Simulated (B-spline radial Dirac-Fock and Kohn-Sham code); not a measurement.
# 1s emission of At⁶⁺

System: the At⁶⁺ ion in the configuration [Xe] 4f14 5d10 6s1.

Input of the calculation (task.json; shells as n, l, electrons):

```json
{"items": [{
  "Z": 85,
  "q": 6,
  "cfg": [[1, 0, 2], [2, 0, 2], [2, 1, 6], [3, 0, 2], [3, 1, 6], [3, 2, 10], [4, 0, 2], [4, 1, 6], [4, 2, 10], [4, 3, 14], [5, 0, 2], [5, 1, 6], [5, 2, 10], [6, 0, 1]],
  "A": 210,
  "rrms": 5.5391,
  "do": ["binding", "quiet", "decay"],
  "holes": ["K", "L1", "L2", "L3", "M1", "M2", "M3", "M4", "M5", "N1", "N2", "N3", "N4", "N5", "N6", "N7"]
}]}
```

Command: `python xray_run.py task.json out`

Calculated with a radial atomic solver, using independent-particle rates on relativistic LDA orbitals of the hole state (multipoles up to L = 3, Coulomb Auger matrix elements, transition energies from Dirac-Fock).

| line | multipole | energy (eV) | rate (s⁻¹) | share (%) |
| --- | --- | --- | --- | --- |
| K-L1 | M1 | 78232.2 | 6.42e+13 | 0.0641 |
| K-L2 | E1 | 78942.9 | 2.95e+16 | 29.5 |
| K-L3 | E1 | 81513.0 | 4.90e+16 | 49.0 |
| K-M1 | M1 | 91400.7 | 2.03e+13 | 0.0203 |
| K-M2 | E1 | 91719.3 | 5.45e+15 | 5.45 |
| K-M3 | E1 | 92304.4 | 1.07e+16 | 10.7 |
| K-M4 | E2 | 92817.0 | 1.63e+14 | 0.163 |
| K-M5 | E2 | 92938.1 | 1.94e+14 | 0.194 |
| K-N2 | E1 | 94815.3 | 1.32e+15 | 1.32 |
| K-N3 | E1 | 94962.6 | 2.63e+15 | 2.63 |
| K-N4 | E2 | 95189.5 | 4.48e+13 | 0.0448 |
| K-N5 | E2 | 95216.9 | 5.34e+13 | 0.0534 |
| K-O2 | E1 | 95575.2 | 2.81e+14 | 0.281 |
| K-O3 | E1 | 95605.2 | 5.54e+14 | 0.554 |

The listed lines hold 100.0 % of the radiative rate. The radiative width is 65.8 eV in the length form and 67.3 eV in the velocity form; the two differ because the transition energies are not eigenvalue differences of the potential that gave the orbitals. Kα2/Kα1 is 0.603 and Kβ/Kα is 0.272.
